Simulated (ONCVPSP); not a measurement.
## What the settings do to the ONCV potential of Fr (Z = 87)

Base potential:

```json
{
  "Element": "francium (Fr)",
  "Generator": "ONCVPSP 4.0.1",
  "Type": "optimised norm-conserving Vanderbilt (ONCV)",
  "Functional": "PBE",
  "Relativity": "scalar-relativistic",
  "Frozen core": "[Xe] 4f14 5d10",
  "Valence charge": "9",
  "Reference configuration": "6s2 6p6 7s1",
  "Partial waves": "6s+7s: rc 2.85 bohr, ncon 4, nbas 9, qcut 3.9 1/bohr, 2 projectors; 6p: rc 3.15 bohr, ncon 4, nbas 7, qcut 3.6 1/bohr, 1 projector; d scattering state at 0.18 Ha: rc 2.80 bohr, ncon 4, nbas 7, qcut 3.2 1/bohr, 2 projectors, debl 1 Ha",
  "Local potential": "polynomial inside 2.00 bohr (lpopt 2, dvloc0 -1 Ha)",
  "Core correction": "polynomial model core, fcfact 0.75"
}
```

All-electron outer shells of the reference configuration (PBE, scalar-relativistic, ld1.x):

```tsv
shell	level (eV)	outermost node (bohr)	outermost maximum (bohr)
6s	-28.45	0.88	1.58
6p	-12.21	1.01	1.93
7s	-2.17	2.12	4.58
```

Cutoffs, loose and tight: the cutoffs (Ha) at which the residual kinetic energy of the hardest occupied pseudo-wave falls to 1 and 0.1 mHa per electron. They do not see the model core or the augmentation charge, which bear on the density cutoff. Test errors are all-electron minus pseudo excitation energies from the reference, over the configurations 6s2 6p6 7s0; 6s2 6p6 7s0.5; 6s2 6p6 7s0 7p1; 6s2 6p5 7s1. A dash means not determined; rows that change the core or the reference have their own tests.

```tsv
change	outcome	cutoff, loose	cutoff, tight	bound ghosts	GHOST(+) flags above zero	largest test error (meV)
base	generated	5.2 Ha	6.5 Ha	none	s	+19
s: qcut 5.6	generated	8.3 Ha	10 Ha	none	s	+19
d: debl 0.65	generated	5.2 Ha	6.5 Ha	none	s	+19
d: qcut 3.9	generated	5.2 Ha	6.5 Ha	none	s	+19
d: rc 2.38	generated	5.2 Ha	6.5 Ha	none	s	+19
local potential polynomial inside 2.00 bohr (lpopt 2, dvloc0 5 Ha)	generated	5.2 Ha	6.5 Ha	none	d	-23
core correction polynomial model core, fcfact 0.36	generated	5.2 Ha	6.5 Ha	none	s	+19
d: nproj 0; local potential the d channel	generated	5.2 Ha	6.5 Ha	none	none	-23
```

Question: What comes out with this change to the base: s: qcut 4.9; p: qcut 4.5; d: qcut 4?

Answer: outcome: generated; cutoff, loose: 7.1 Ha; cutoff, tight: 8.6 Ha; bound ghosts: none; GHOST(+) flags above zero: none; largest test error (meV): +16.

Cost: 9 timed runs behind this took 4.4 to 5.4 s of wall time each (median 4.7 s), on one thread (processor not recorded).
